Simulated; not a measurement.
Correlation energies from several functionals, in hartree. Species: Li+ [He]; S+ [Ne] 3s2 3p3; Cu [Ar] 3d10 4s1; K4+ [Ne] 3s2 3p3; At2+ [Hg] 6p3. Method: non-relativistic Kohn-Sham, LDA (Slater exchange, Perdew-Wang correlation), spin-polarised, spherical densities, point nucleus; computed with a radial shooting solver on a logarithmic mesh with Libxc functionals. Every spin shell is full or empty, so the densities are truly spherical. Functionals are evaluated on that one density, not self-consistently.

functional        Li+        S+       Cu       K4+     At2+
PW92         -0.13364   -1.1564  -2.5436   -1.2614  -8.7636
Wigner       -0.10126  -0.69842  -1.5144  -0.71622  -4.4390
Chachiyo     -0.13038   -1.1330  -2.5035   -1.2368  -8.6692
PBE         -0.044172  -0.54021  -1.3406  -0.57239  -5.1638
PBEsol      -0.055998  -0.63490  -1.5387  -0.67445  -5.7776
P86         -0.044726  -0.61394  -1.5239  -0.65841  -5.8021
SCAN        -0.040184  -0.53970  -1.3652  -0.57427  -5.1941
B95         -0.049754  -0.62913  -1.5985  -0.69733  -6.4295

Run times: 5 timed runs behind this took 0.11 to 0.43 s of wall time each (median 0.18 s), on one thread (processor not recorded).
